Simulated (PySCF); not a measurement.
Results of a calculation; reference values are marked as such.
## Ge4H9O3

The system: Ge4H9O3, a small molecule (built as: Ge site whose three back bonds go to OGeH3, OGeH3, OGeH3); neutral, doublet. The structure, one conformer, was relaxed in the gas phase by PBE0-D3(BJ)/def2-SVP. No frequency run checks that it is a minimum.

SMILES: [GeH3][O][Ge]([O][GeH3])[O][GeH3]

Coordinates in Å:
```
Ge1     0.928   -0.597   -0.857
O2      0.007    0.704   -0.045
Ge3    -0.168    2.461   -0.299
O4     -0.280   -1.705   -1.519
Ge5    -2.044   -1.396   -1.592
O6      1.789   -1.424    0.445
Ge7     1.947   -0.818    2.126
H8     -1.547    2.828    0.267
H9      0.961    3.178    0.463
H10    -0.084    2.770   -1.807
H11    -2.601   -2.504   -2.498
H12    -2.633   -1.478   -0.174
H13    -2.303   -0.006   -2.207
H14     0.596   -0.967    2.847
H15     2.398    0.655    2.109
H16     3.022   -1.711    2.763
```

EPR values by unrestricted B3LYP, IGLO-III on O, def2-TZVP-core on Ge, pcH-1 on H (-core: s and p functions uncontracted, three tight s functions added).

Problem. Predict g and the largest hyperfine couplings. Where does the spin sit?

Solution. g = 1.9969, 2.0001, 2.0045. The spin sits on Ge1 (68 %, bonded to 3 O) by Mulliken populations.
| atom | isotope | isotropic (MHz) | dipolar, principal values (MHz) |
| --- | --- | --- | --- |
| Ge1 | 73Ge | -468.6 | -40.4, 20.1, 20.3 |
| O4 | 17O | -79.8 | -36.0, 17.8, 18.2 |
| O6 | 17O | -76.1 | -36.3, 17.9, 18.4 |
| O2 | 17O | -31.9 | -42.2, 20.6, 21.6 |
| H14 | 1H | 7.0 | -1.1, -0.7, 1.9 |
| H12 | 1H | 6.8 | -1.1, -0.7, 1.9 |

Problem. How do the isotropic couplings move with BHandHLYP?

Solution. Ge1 -468.6 to -496.9 MHz, O4 -79.8 to -81.3 MHz, O6 -76.1 to -78.0 MHz, O2 -31.9 to -38.9 MHz.

Hyperfine couplings lack scalar relativity, which matters from Cu on.

The 2 runs behind this took 67 min in all, one thread each of Intel Xeon Platinum 8259CL on a shared host, launched as `OMP_NUM_THREADS=1 python cluster_run.py task.json out`.
